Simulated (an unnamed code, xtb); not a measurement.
**C3H9LiSi: which of two isomers lies lower**

Structure X: `[Li][SiH2]CCC`, a singlet. Structure Y: `[Li][Si@H](C)CC`, a singlet. Both are isolated molecules in the gas phase, relaxed with B3LYP-D3(BJ)/def2-SVP; the shapes shown needn't be the lowest conformers.

X (Å):

```xyz
14

C     0.6934    1.1237   -0.7647
C    -0.7496    1.6037   -0.9594
C    -1.7344    0.4787   -1.2868
Li    4.3282    1.8076   -0.0202
Si    1.9772    2.5039   -0.3499
H     1.3750    3.2221    0.8408
H     1.7867    3.5278   -1.4505
H     1.0371    0.5977   -1.6756
H     0.7287    0.3679    0.0427
H    -1.0830    2.1309   -0.0478
H    -0.7750    2.3606   -1.7636
H    -2.7615    0.8577   -1.4203
H    -1.4477   -0.0434   -2.2157
H    -1.7588   -0.2757   -0.4819
```

Y (Å):

```xyz
14

C    -0.8806   -1.1427    0.0083
C     0.1875    1.1515    1.7611
C     1.3185    1.4358    0.7663
Li   -3.2914    0.0806    2.6016
Si   -1.4268    0.4191    0.9930
H    -1.7703    1.4185   -0.0967
H    -1.7297   -1.5788   -0.5440
H    -0.0895   -0.9129   -0.7253
H    -0.4941   -1.9211    0.6882
H    -0.0869    2.0806    2.2939
H     0.5398    0.4556    2.5456
H     0.9910    2.1399   -0.0167
H     1.6475    0.5163    0.2549
H     2.2083    1.8723    1.2545
```

Which of the two would you expect CCSD(T)/def2-SVP + ΔMP2/def2-TZVPP electronic energies to favour?

Structure Y; the calculation gives E(Y) − E(X) = −0.242 eV.

The same difference at several levels:

```json
{"level": "B3LYP-D3(BJ)/def2-SVP", "geometry": "B3LYP-D3(BJ)/def2-SVP", "E(Y) − E(X) (eV)": "−0.178", "departure from the last row (eV)": "+0.063", "job, with rough time for the two": "optimisation, 2.5 min"}
{"level": "HF/def2-SVP", "geometry": "B3LYP-D3(BJ)/def2-SVP", "E(Y) − E(X) (eV)": "−0.128", "departure from the last row (eV)": "+0.114", "job, with rough time for the two": "part of the CCSD(T) run"}
{"level": "MP2/def2-SVP", "geometry": "B3LYP-D3(BJ)/def2-SVP", "E(Y) − E(X) (eV)": "−0.156", "departure from the last row (eV)": "+0.086", "job, with rough time for the two": "part of the CCSD(T) run"}
{"level": "CCSD(T)/def2-SVP", "geometry": "B3LYP-D3(BJ)/def2-SVP", "E(Y) − E(X) (eV)": "−0.126", "departure from the last row (eV)": "+0.115", "job, with rough time for the two": "single point"}
{"level": "CCSD(T)/def2-SVP + ΔMP2/def2-TZVPP", "geometry": "B3LYP-D3(BJ)/def2-SVP", "E(Y) − E(X) (eV)": "−0.242", "departure from the last row (eV)": "", "job, with rough time for the two": "single point, 66 s"}
```

As drawn, Y has 1 C–Si, 1 C–H in place of 1 C–C, 1 Si–H.

The levels shown agree on the order. The largest departure from CCSD(T)/def2-SVP + ΔMP2/def2-TZVPP is that of CCSD(T)/def2-SVP, 0.115 eV. Levels run at GFN2-xTB geometries aren't shown. The last row adds to CCSD(T) the change of the MP2 difference between the two basis sets, here −0.115 eV.

With harmonic frequencies from B3LYP-D3(BJ)/def2-SVP (ideal gas, rigid rotor, one conformer each, 298.15 K, 1 atm): the zero-point term adds +0.015 eV; ΔH is −0.216 and ΔG −0.236 eV.

The correlated steps freeze 8 core orbitals; the last core shell of Li is correlated, in a basis made for valence electrons. Mirror images aren't counted in ΔG. Programs: unnamed code; the last row on 2 threads of Intel(R) Xeon(R) Processor @ 2.50GHz (Skylake/Cascade Lake) on a shared host.
